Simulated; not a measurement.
CH$_{6}$O$_{2}$Sn, SMILES `[CH3][SnH]([OH])[OH]`. Charge 0, multiplicity 1. Sn: def2 effective core potential.

Z-matrix (Å, degrees):
```
C
Sn 1 2.120
H 1 1.090 2 110.0
H 1 1.090 2 108.6 3 -119.3
H 1 1.090 2 110.0 3 120.7
O 2 1.968 1 111.9 3 -168.9
O 2 1.967 1 103.5 3 76.5
H 2 1.704 1 120.0 3 -48.1
H 6 0.960 2 113.1 1 -57.3
H 7 0.960 2 113.6 1 -179.6
```

Problem. List the harmonic frequencies (cm⁻¹, unscaled) at PBE0-D4/def2-TZVP. (An estimate is asked.)

Solution. Computed: 54, 142, 151, 163, 175, 267, 535, 552, 568, 620, 624, 768, 777, 839, 848, 1229, 1449, 1452, 1954, 3072, 3170, 3173, 3894, 3898.

Problem. Is this a minimum?

Solution. Yes, all 24 modes are real.

Problem. Give the ideal-gas thermochemistry at 298.15 K and 1 bar (rigid rotor, harmonic oscillator; point group C1, symmetry number 1).

Solution. Zero-point energy 181.7 kJ/mol; H(298) − E = 204.7 kJ/mol; entropy 366.0 J/(mol·K), of which translation 172.8, rotation 109.7, vibration 83.4; G(298) − E = 95.6 kJ/mol. Modes under 100 cm⁻¹ are hindered rotations or soft bends, so the harmonic entropy is rough.

Problem. And at 400, 500, 600, 800 and 1000 K?

Solution. 
```json
{"T (K)": "400", "H − E (kJ/mol)": "217.4", "S (J/mol/K)": "402.4", "G − E (kJ/mol)": "56.5"}
{"T (K)": "500", "H − E (kJ/mol)": "231.4", "S (J/mol/K)": "433.6", "G − E (kJ/mol)": "14.6"}
{"T (K)": "600", "H − E (kJ/mol)": "246.5", "S (J/mol/K)": "461.1", "G − E (kJ/mol)": "-30.1"}
{"T (K)": "800", "H − E (kJ/mol)": "279.3", "S (J/mol/K)": "508.1", "G − E (kJ/mol)": "-127.2"}
{"T (K)": "1000", "H − E (kJ/mol)": "314.6", "S (J/mol/K)": "547.5", "G − E (kJ/mol)": "-232.9"}
```

Wall times of runs on this molecule (10 atoms): PBE0-D4/def2-TZVP relaxation, 83 s; PBE0-D4/def2-TZVP vibrational analysis, 1.7 min. They ran on 4 threads (processor not recorded). The program was a development build.
